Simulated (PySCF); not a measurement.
Screening by computed properties: pick the candidate that meets the target.

Species are written as SMILES; each is one conformer at its optimised geometry, gas phase, non-relativistic unless stated; the electronic structure was computed with PySCF and density fitting.

Dipoles, sizes and rotational constants follow the conformer. The torsions of the flexible species, by atom-mapped SMILES:
- `[CH2:1]=[C:2]([CH3:3])[C@@H:4]([NH:5][CH3:6])[CH:7]([F:8])[F:9]`: C1–C2–C4–N5 128°, C2–C4–N5–C6 -70°, C2–C4–C7–F8 172°
- `[CH3:1][CH2:2][CH2:3][N:4]([NH2:5])[SiH:6]([CH3:7])[CH3:8]`: C1–C2–C3–N4 -66°, C2–C3–N4–N5 -70°, C3–N4–Si6–C7 -36°, H–N5–N4–C3 140°, H–N5–N4–C3 -101°
- `[OH:1][C@@H:2]([CH:3]([F:4])[F:5])[C@H:6]([F:7])[CH2:8][F:9]`: O1–C2–C3–F4 -173°, O1–C2–C6–F7 -78°, C2–C6–C8–F9 -68°, H–O1–C2–C3 -62°
- `[CH2:1]=[CH:2][c:3]1[s:4][cH:5][cH:6][c:7]1[CH2:8][CH3:9]`: C1–C2–C3–S4 0°, C6–C7–C8–C9 -1°
- `[CH2:1]=[C:2]=[C:3]=[C:4]([CH2:5][CH3:6])[C:7]([CH3:8])=[S:9]`: C3–C4–C5–C6 -91°, C3–C4–C7–C8 -1°
- `[CH3:1][CH2:2][P:3]([CH3:4])([CH3:5])([CH3:6])[CH3:7]`: C1–C2–P3–C4 -69°

Problem. Wanted: HOMO–LUMO gap above 7.2 eV (PBE0/pcSseg-1) and dipole moment above 2.1 D (PBE0/pcSseg-1), at GFN2-xTB geometries. Which candidate meets both?
A. `C=C=C=C(CC)C(C)=S`
B. `O[C@@H](C(F)F)[C@H](F)CF`
C. `C[SiH](C)N(CCC)N`
D. `C=C(C)[C@@H](NC)C(F)F`
E. `C=Cc1sccc1CC`
F. `C(P(C)(C)(C)C)C`

Solution. B. Computed values:
| species | HOMO–LUMO gap | dipole moment |
| --- | --- | --- |
| C=C=C=C(CC)C(C)=S | 3.19 eV | 3.44 D |
| C=Cc1sccc1CC | 4.90 eV | 1.19 D |
| C(P(C)(C)(C)C)C | 6.66 eV | 0.13 D |
| C=C(C)[C@@H](NC)C(F)F | 7.10 eV | 1.94 D |
| C[SiH](C)N(CCC)N | 7.24 eV | 0.93 D |
| O[C@@H](C(F)F)[C@H](F)CF | 9.45 eV | 2.34 D |

Cost: 6 timed runs behind this (PBE0/pcSseg-1 NMR shielding; inputs of 15 to 24 atoms) took 37 s to 1.9 min of wall time each (median 47 s), on one thread of various Arm Neoverse and Intel Xeon processors (where recorded). Some hosts were shared with other jobs, which can slow a run.
